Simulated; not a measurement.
The numbers below are computed, except where a source is named.
Species: neutral rubidium. Configuration: [Kr] 5s1. Code: a radial shooting solver on a logarithmic mesh with Libxc functionals. Model: scalar-relativistic Kohn-Sham, XLYP, spin-unpolarised, spherical densities, finite nucleus; Fermi nuclear charge, rms radius 4.2036 fm.

Unscreened Slater integrals over Kohn-Sham orbitals (cm^-1).

\begin{tabular}{lr}
integral & value \\ \hline
F0(5s,5s) & 38403 \\
F0(5s,4p) & 49413 \\
G1(5s,4p) & 3198.9 \\
F0(5s,4s) & 50038 \\
G0(5s,4s) & 1699.5 \\
F0(5s,3d) & 52173 \\
G2(5s,3d) & 805.80 \\
F0(4p,4p) & 114680 \\
F2(4p,4p) & 59432 \\
F0(4p,4s) & 123960 \\
G1(4p,4s) & 81998 \\
F0(4p,3d) & 150560 \\
F2(4p,3d) & 31092 \\
G1(4p,3d) & 10082 \\
G3(4p,3d) & 9429.3 \\
F0(4s,4s) & 136070 \\
F0(4s,3d) & 174200 \\
G2(4s,3d) & 14381 \\
F0(3d,3d) & 382290 \\
F2(3d,3d) & 184650 \\
F4(3d,3d) & 116510 \\
\end{tabular}

The calculation behind this took 0.15 s of wall time on one thread (processor not recorded).
